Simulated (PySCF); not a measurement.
Structure problem from calculated spectra and properties.

Formula: C7H9FN2.

| Property | Result |
| --- | --- |
| 1H NMR | chemical shifts (computed TMS as zero) by class: 9.57 (1 H), 8.92 (2 H), 6.09 (1 H), 2.32 (1 H), 1.46 (1 H), 0.80 (3 H) ppm [GIAO PBE0/pcSseg-1] |
| 13C NMR | chemical shifts (computed TMS as zero) by class: 164.4 (1 C), 159.6 (2 C), 139.4 (1 C), 93.8 (1 C), 34.5 (1 C), 7.3 (1 C) ppm [GIAO PBE0/pcSseg-1] |
| NMR, other nuclei | isotropic shieldings of nuclei other than C and H, by class: -65 (2 N), 405 (1 F) ppm [GIAO PBE0/pcSseg-1] |
| Dipole | 2.65 D [PBE0/pcSseg-1] |
| Rotational structure | rotational constants A, B, C: 2.534, 0.919, 0.869 GHz [GFN2-xTB] |

The electronic properties come from PySCF, for the isolated species, density fitting. Levels stand in brackets. Geometry: GFN2-xTB, one conformer, isolated molecule. Each NMR value is the plain mean over a class of atoms that symmetry, rotation or inversion makes alike.

**Question.** Give a SMILES that accounts for the data.

**Answer.** Numbering: `[CH3:1][CH2:2][C@@H:3]([F:4])[c:5]1[cH:6][n:7][cH:8][n:9][cH:10]1`. Its formula, C7H9FN2, gives 4 degrees of unsaturation: 1 ring and 3 π bonds in the structure found (Kekulé form). 7 carbons fall into 6 classes; from least to most shielded: aromatic CH next to a ring nitrogen [C8] (164.4 ppm), aromatic CH next to a ring nitrogen [C6/C10] (159.6 ppm, 2 C, up to 2.1 ppm apart in this geometry), substituted aromatic carbon [C5] (139.4 ppm), sp3 C–F carbon [C3] (93.8 ppm), chain CH2 carbon [C2] (34.5 ppm), methyl carbon [C1] (7.3 ppm). Hydrogen classes from least to most shielded: 1 H on an aromatic CH next to a ring nitrogen, C8 (9.57 ppm), 2 H on 2 like atoms (aromatic CH next to a ring nitrogen), C6/C10 (8.92 ppm), 1 H on an sp3 C–F carbon, C3 (6.09 ppm), 1 H on a chain CH2 carbon, C2 (2.32 ppm), 1 H on a chain CH2 carbon, C2 (1.46 ppm), 3 H on a methyl carbon, C1 (0.80 ppm, a mean of values up to 0.9 ppm apart in this geometry). The other shieldings belong to: -65 ppm, pyridine-type nitrogen [N7/N9]; 405 ppm, alkyl fluorine [F4]. The optimised geometry has point group C1 and is an asymmetric top. Structure: `CC[C@@H](F)c1cncnc1`. Computed isomers that give other values at the same levels: `CC(C)c1cnnc(F)c1` (13C chemical shifts (computed TMS as zero) by class: 176.5 (1 C), 157.7 (1 C), 152.8 (1 C), 116.7 (1 C), 38.7 (1 C), 26.1 (2 C) ppm); `CNNc1cccc(F)c1` (13C chemical shifts (computed TMS as zero) by class: 174.0 (1 C), 155.0 (1 C), 136.6 (1 C), 111.5 (1 C), 110.0 (1 C), 101.8 (1 C), 40.4 (1 C) ppm); `CNNc1ccc(F)cc1` (13C chemical shifts (computed TMS as zero) by class: 165.5 (1 C), 149.0 (1 C), 121.8 (2 C), 116.0 (2 C), 39.9 (1 C) ppm). The assignments are read from this structure; whether some other isomer fits the data as well wasn't checked. The mirror image fits equally.

Shape of the structure used: `[CH3:1][CH2:2][C@@H:3]([F:4])[c:5]1[cH:6][n:7][cH:8][n:9][cH:10]1`: C1–C2–C3–F4 -64°, C2–C3–C5–C6 -102°.

Run times: 4 timed runs behind this (PBE0/pcSseg-1 NMR shielding; inputs of 19 atoms) took 40 s to 1.7 min of wall time each, on one thread of Arm Neoverse N1 (where recorded). Some hosts were shared, so the times are rough.
